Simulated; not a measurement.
Gas-phase electronic energies from the program, PBE0-D4/def2-TZVP geometries. CBS: MP2 limit from def2 TZ/QZ plus the TZ coupled-cluster correction, frozen cores. Functionals use def2-TZVPP. HSE06 is defined as in plane-wave codes. Scalar relativity is left out up to krypton. One conformer a species, not always the lowest.

Reaction (substitution at a C–Si bond): `C[Si](O)(O)O` + `[NH2][Zn][SH]` → `C[S][Zn][NH2]` + `O[SiH](O)O`

Is it downhill or uphill in electronic energy at CCSD(T)/CBS, and by how much? (Best estimate.)

The calculation gave: Uphill: ΔE = +0.81 eV.

What do these levels give: revPBE-D4, r2SCAN-D4, r2SCANh-D4, HSE06-D4, r2SCANh, r2SCAN0, BHLYP, HF/def2-SVP, CCSD/def2-SVP, CCSD(T)/def2-SVP, CCSD(T)/def2-TZVPP, SCS-MP2/def2-QZVPP? (An estimate is asked.)

Computed: revPBE-D4 0.76, r2SCAN-D4 0.83, r2SCANh-D4 0.84, HSE06-D4 0.81, r2SCANh 0.84, r2SCAN0 0.85, BHLYP 0.80, HF/def2-SVP 0.81, CCSD/def2-SVP 0.79, CCSD(T)/def2-SVP 0.77, CCSD(T)/def2-TZVPP 0.82, SCS-MP2/def2-QZVPP 0.76 eV.

What do rigid-rotor, harmonic-oscillator terms from PBE0-D4/def2-TZVP frequencies (298.15 K, 1 bar) make of the CCSD(T)/CBS value? (Best estimate.)

The program gave: ΔZPE = +0.05 eV, ΔH = +0.84 eV, ΔS = 4 J/(mol·K), ΔG = +0.83 eV.

Largest T1 diagnostic among the species: 0.015.

From PBE to PBE0 (25 % exact exchange), in def2-TZVPP and without D4, ΔE moves by +0.04 eV. At CCSD(T), def2-SVP lies −0.03 eV from the extrapolated value and def2-TZVPP +0.02 eV.

Wall times of runs on species here (6 to 11 atoms): revPBE-D4/def2-TZVPP single point (4 runs), 1 to 2 s each; PBE0-D4/def2-TZVPP single point (4 runs), 1.4 to 3.1 s each; MP2/def2-QZVPP single point (2 runs), 9 to 13 s each; PBE0-D4/def2-TZVP vibrational analysis (4 runs), 34 s to 2 min each. They ran on 2 to 4 threads of Arm Neoverse V1 or Arm Neoverse V2 (where recorded). Some hosts were shared, so the times are rough. The program was a development build.
